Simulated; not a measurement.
Molecule: H2BSeO, net charge -1, singlet state. SMILES: O[B-][SeH]
Geometry: optimised at B3LYP-D3(BJ)/def2-TZVP.

Parts of the frozen-core correlation energy in STO-3G (hartree). Frozen orbitals: 16; correlated occupied orbitals by spin: 9 and 9; virtual: 5 and 5.

```csv
term,value
reference (HF),-2472.71838
MP2 opposite-spin,-0.07402
MP2 same-spin,-0.01188
CCSD correlation,-0.11644
(T),-0.00318
FCI minus CCSD(T),-0.00055
T1 diagnostic,0.015
largest doubles amplitude,0.127
```
